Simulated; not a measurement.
The numbers below are computed, except where a source is named.
Species: Ar3+. Configuration: [Ne] 3s2 3p3 (the NIST ground configuration).

Code: a radial shooting solver on a logarithmic mesh with Libxc functionals. Model: non-relativistic Kohn-Sham, exchange-only r2SCAN, spin-polarised, spherical densities, point nucleus; open shells are filled with parallel spins first; meta-GGA in the generalised Kohn-Sham scheme.

Energy parts (hartree):
| part | energy |
|---|---|
| total | -523.85810 |
| kinetic | 523.85809 |
| electron-nucleus | -1222.65977 |
| Hartree | 203.97188 |
| exchange | -29.02830 |

Orbitals (lengths in bohr, moments of r in powers of bohr; <r^-3> diverges for s and p1/2; r(90%) holds 90 % of the orbital's charge):
orbital  occ.  eigenvalue (hartree)  <r^-3>     <r^2>  r(90%)
1s up       1             -116.5559       -  0.009989   0.154
1s down     1             -116.5153       -  0.009983   0.154
2s up       1             -12.78060       -    0.2034   0.645
2s down     1             -12.75581       -    0.2028   0.644
2p up       3             -10.31684   125.7    0.1755   0.621
2p down     3             -10.26888   125.3    0.1750   0.620
3s up       1              -2.50669       -     1.919    1.92
3s down     1              -2.23698       -     1.985    1.96
3p up       3              -1.90122   13.77     2.236    2.10
3p down     0              -1.64647   13.28     2.349    2.16

The highest occupied level is 3p up at -51.735 eV. The spin density at the nucleus is 0.2084 e/bohr^3 (1s -0.7981, 2s 0.5341, 3s 0.4724), a Fermi contact field of 10.9 T. The density falls to 0.001 e/bohr^3 at r = 2.96 bohr.

Cost: the calculation behind this took 0.07 s on one thread of Arm Neoverse V2. The host was shared, so the time is rough.
